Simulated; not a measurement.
C3H8OSi can be A, `C=C([SiH3])OC`, or B, `OC1([SiH3])CC1`.

Computed with an electronic-structure code on PBE0-D4/def2-TZVP structures; ΔE is electronic, products minus reactants. CCSD(T)/CBS adds triple-zeta CCSD(T) − MP2 to the extrapolated MP2 energy (def2 sets, frozen cores). DFT in def2-TZVPP. B3LYP here is the variant with VWN-RPA as its local correlation; programs differ in this. One conformer a species, not always the lowest.

A:

```xyz
13

C     0.8261   -0.5530   -1.0053
C    -0.1654   -0.1251   -0.2188
Si   -1.9747   -0.3894   -0.6442
O    -0.0136    0.5369    0.9545
C     1.3042    0.7945    1.3818
H     0.5831   -1.0720   -1.9224
H     1.8768   -0.4125   -0.7820
H    -2.6422   -1.1803    0.4223
H    -2.0460   -1.1207   -1.9341
H    -2.6703    0.9179   -0.7662
H     1.2241    1.3247    2.3291
H     1.8385    1.4173    0.6563
H     1.8595   -0.1383    1.5289
```

B:

```xyz
13

O     0.3774   -1.7278   -0.2912
C     0.1243   -0.3619   -0.0552
Si   -1.5276    0.0068    0.7395
C     1.3419    0.4067    0.3538
C     0.7618    0.6183   -1.0076
H    -0.1805   -2.0117   -1.0213
H    -1.6908    1.4800    0.8759
H    -1.6273   -0.6287    2.0789
H    -2.6219   -0.5250   -0.1209
H     2.2511   -0.1779    0.4197
H     1.2451    1.1901    1.0958
H     1.2946    0.1815   -1.8437
H     0.2519    1.5497   -1.2237
```

Question: Which isomer does CCSD(T)/CBS put lower? Give the gap. (An estimate is asked.)

Answer: Computed: A, by 5.4 kJ/mol.

Question: Give E(B) − E(A) in kJ/mol with CCSD(T)/def2-TZVPP, B3LYP-D4, B2PLYP, MP2/def2-TZVPP, B3LYP, PBE-D4, ωB97M-V. (An estimate is asked.)

Answer: The calculation gave: CCSD(T)/def2-TZVPP 7.1, B3LYP-D4 19.6, B2PLYP 14.5, MP2/def2-TZVPP -4.9, B3LYP 20.7, PBE-D4 3.0, ωB97M-V 0.7. The order is the other way round with MP2/def2-TZVPP.

Largest T1 diagnostic: 0.013.

From PBE to PBE0 (25 % exact exchange), in def2-TZVPP and without D4, E(B) − E(A) moves by −9.4 kJ/mol. In def2-TZVPP, CCSD(T) changes the Hartree–Fock value by −15.5 kJ/mol (the triples alone add +2.0 kJ/mol) and MP2 changes it by −27.5 kJ/mol.

Wall-clock times of runs on species here (13 atoms): PBE-D4/def2-TZVPP single point (2 runs), 1.8 to 2.5 s each; PBE0-D4/def2-TZVPP single point (2 runs), 2.2 to 2.7 s each; B3LYP-D4/def2-TZVPP single point (2 runs), 3.7 to 4.2 s each; wB97M-V/def2-TZVPP single point (2 runs), 7.5 to 10 s each; PBE0-D4/def2-TZVP relaxation (2 runs), 18 to 22 s each; CCSD(T)/def2-TZVPP single point (2 runs), 1.8 to 2.9 min each. They ran on 4 threads of Arm Neoverse V2 or Intel Xeon Platinum 8488C. The hosts were shared, so the times are rough. The program was a development build.
